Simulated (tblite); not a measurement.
Species: C₂H₅ClF₂Ge₂.
Atom-mapped SMILES: `[F:1][C@@H:2]1[GeH2:3][C@@H:4]([F:5])[GeH:6]1[Cl:7]` (hydrogens: H8 on C2; H9, H10 on Ge3; H11 on C4; H12 on Ge6)

Computed with GFN2-xTB (tblite), gas phase: L-BFGS steps from a force-field or distance-geometry start until the largest atomic force falls under 0.01 eV/Å.

Step 4: E = -671.7518 eV
```
atom  x, y, z in Å  |  force x, y, z in eV/Å
F1     -0.7526   -1.2541   -1.7343    0.062   0.002   0.239
C2     -0.2573   -1.2911   -0.4243    0.091  -0.225  -0.038
Ge3    -1.2610    0.0227    0.7074    0.482  -0.046  -0.313
C4      0.0154    1.3570   -0.0595    0.162   0.165  -0.002
F5      0.4205    2.4348    0.7046   -0.175   0.015  -0.016
Ge6     1.3997   -0.1123   -0.3358   -0.722   0.157  -0.157
Cl7     2.3914   -0.5027    1.4464    0.288  -0.033   0.071
H8     -0.2016   -2.3408   -0.1353   -0.015   0.005  -0.091
H9     -0.9318   -0.2766    2.1288   -0.237   0.041   0.174
H10    -2.6709    0.1675    0.2905   -0.486   0.039   0.091
H11    -0.3656    1.7540   -1.0143    0.181  -0.017   0.220
H12     2.2150    0.0409   -1.6004    0.369  -0.104  -0.179
```

Step 5: E = -671.7857 eV
```
atom  x, y, z in Å  |  force x, y, z in eV/Å
F1     -0.7483   -1.2626   -1.7179   -0.034   0.084  -0.029
C2     -0.2521   -1.2968   -0.4141    0.068  -0.339  -0.072
Ge3    -1.2622    0.0206    0.7022    0.211  -0.028  -0.234
C4      0.0150    1.3605   -0.0477    0.176   0.198  -0.092
F5      0.4127    2.4487    0.6994   -0.125  -0.013   0.113
Ge6     1.3947   -0.1047   -0.3444   -0.431   0.084  -0.133
Cl7     2.3972   -0.5019    1.4385    0.255  -0.018   0.019
H8     -0.2075   -2.3566   -0.1521    0.059   0.113   0.066
H9     -0.9444   -0.2728    2.1273   -0.223   0.043   0.195
H10    -2.6932    0.1692    0.2986   -0.211   0.014   0.123
H11    -0.3501    1.7610   -1.0015    0.057  -0.032   0.051
H12     2.2393    0.0347   -1.6142    0.197  -0.105  -0.007
```

Step 6: E = -671.8017 eV
```
atom  x, y, z in Å  |  force x, y, z in eV/Å
F1     -0.7470   -1.2647   -1.7113   -0.082   0.082  -0.168
C2     -0.2486   -1.3043   -0.4116    0.029  -0.206  -0.087
Ge3    -1.2583    0.0190    0.6953   -0.019  -0.023  -0.079
C4      0.0184    1.3656   -0.0442    0.110   0.133  -0.079
F5      0.4068    2.4547    0.6995   -0.076   0.015   0.178
Ge6     1.3838   -0.0999   -0.3505   -0.059   0.002  -0.072
Cl7     2.4047   -0.5019    1.4352    0.173   0.009  -0.091
H8     -0.2088   -2.3624   -0.1578    0.094   0.023   0.136
H9     -0.9545   -0.2703    2.1304   -0.218   0.059   0.120
H10    -2.7071    0.1702    0.3046   -0.022  -0.004   0.139
H11    -0.3423    1.7636   -0.9952   -0.013   0.014  -0.091
H12     2.2540    0.0298   -1.6206    0.082  -0.104   0.092
```

Step 7: E = -671.8093 eV
```
atom  x, y, z in Å  |  force x, y, z in eV/Å
F1     -0.7480   -1.2639   -1.7115   -0.077   0.047  -0.167
C2     -0.2466   -1.3103   -0.4127   -0.008  -0.052  -0.101
Ge3    -1.2560    0.0178    0.6907   -0.101  -0.017   0.016
C4      0.0220    1.3699   -0.0444    0.033   0.068  -0.051
F5      0.4030    2.4571    0.7029   -0.053   0.020   0.175
Ge6     1.3772   -0.0980   -0.3541    0.146  -0.042  -0.026
Cl7     2.4113   -0.5018    1.4323    0.118   0.024  -0.157
H8     -0.2074   -2.3648   -0.1571    0.097  -0.056   0.131
H9     -0.9629   -0.2681    2.1341   -0.213   0.069   0.051
H10    -2.7135    0.1705    0.3096    0.052  -0.012   0.135
H11    -0.3394    1.7649   -0.9944   -0.027   0.052  -0.131
H12     2.2616    0.0259   -1.6214    0.032  -0.101   0.124
```

Question: Estimate the geometry and energy of step 8. (The exact step hangs on the optimiser's Hessian estimate; all steps are aligned on step 7, rigid shifts and turns removed.)

Answer: E = -671.8184 eV, largest force 0.300 eV/Å
```
atom  x, y, z in Å  |  force x, y, z in eV/Å
F1     -0.7505   -1.2624   -1.7147   -0.049  -0.014  -0.107
C2     -0.2446   -1.3179   -0.4162   -0.047   0.112  -0.102
Ge3    -1.2551    0.0161    0.6857   -0.121  -0.002   0.092
C4      0.0266    1.3763   -0.0453   -0.065  -0.016  -0.018
F5      0.3971    2.4605    0.7104   -0.038  -0.011   0.128
Ge6     1.3725   -0.0965   -0.3589    0.290  -0.073   0.028
Cl7     2.4216   -0.5011    1.4253    0.068   0.033  -0.203
H8     -0.2038   -2.3692   -0.1540    0.085  -0.084   0.084
H9     -0.9775   -0.2640    2.1392   -0.196   0.076  -0.026
H10    -2.7204    0.1707    0.3184    0.101  -0.017   0.115
H11    -0.3363    1.7677   -0.9959   -0.020   0.088  -0.122
H12     2.2715    0.0190   -1.6201   -0.007  -0.092   0.131
```

The energy changes by -0.0091 eV. The first-order estimate −F·Δx gives -0.0123 eV and the mean of the old and new forces, exact on a quadratic surface, -0.0092 eV. The step makes an angle of 48° with the force vector and moves no atom by more than 0.016 Å.

What follows is the cost of the whole relaxation. On an Arm Neoverse N1 with one thread, no GPU, shared host, this took 0.91 s of wall time.
